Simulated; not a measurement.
Species: Cf II. Configuration: [Rn] 5f10 7s1. All-electron calculation, scalar-relativistic Kohn-Sham, PBEsol, spin-polarised, spherical densities, finite nucleus; open shells are filled with parallel spins first (spin-orbit coupling, left out, can overturn this in heavy ions); Fermi nuclear charge, rms radius 5.84 fm (estimated from 0.836 A^(1/3) + 0.57 fm). Program: a radial shooting solver on a logarithmic mesh with Libxc functionals.

Normalised radial functions P(r) = r R(r), r in bohr:

r	5f up	7s down
0.0008282	0.0000	0.0241
0.001131	0.0000	0.0288
0.001558	0.0000	0.0341
0.002146	0.0000	0.0395
0.002931	0.0000	0.0439
0.004037	0.0000	0.0465
0.005559	0.0000	0.0452
0.007656	0.0001	0.0374
0.01046	0.0002	0.0213
0.0144	0.0007	-0.0049
0.01984	0.0022	-0.0372
0.0271	0.0062	-0.0634
0.03732	0.0172	-0.0648
0.05139	0.0445	-0.0228
0.07077	0.1040	0.0518
0.09669	0.2100	0.0962
0.1332	0.3639	0.0386
0.1834	0.4971	-0.0926
0.2505	0.4719	-0.1191
0.345	0.1655	0.0509
0.4751	-0.3656	0.1878
0.6542	-0.8408	0.0233
0.8938	-0.9911	-0.2485
1.231	-0.8293	-0.2400
1.695	-0.5424	0.1082
2.316	-0.2966	0.4801
3.189	-0.1327	0.6143
4.392	-0.0466	0.4622
6.048	-0.0113	0.2072
8.262	-0.0017	0.0550
11.38	-0.0001	0.0070

5f up: eigenvalue -11.659 eV, 1 radial node at r = 0.385 bohr, <r> = 1.18 bohr, 90 % of the charge inside 1.92 bohr. 7s down (empty): eigenvalue -8.609 eV, 6 radial nodes at r = 0.0137, 0.0571, 0.147, 0.320, 0.671, 1.56 bohr, <r> = 3.56 bohr, 90 % of the charge inside 5.16 bohr.

Run time: the calculation behind this took 0.35 s (wall time) on one thread (processor not recorded).
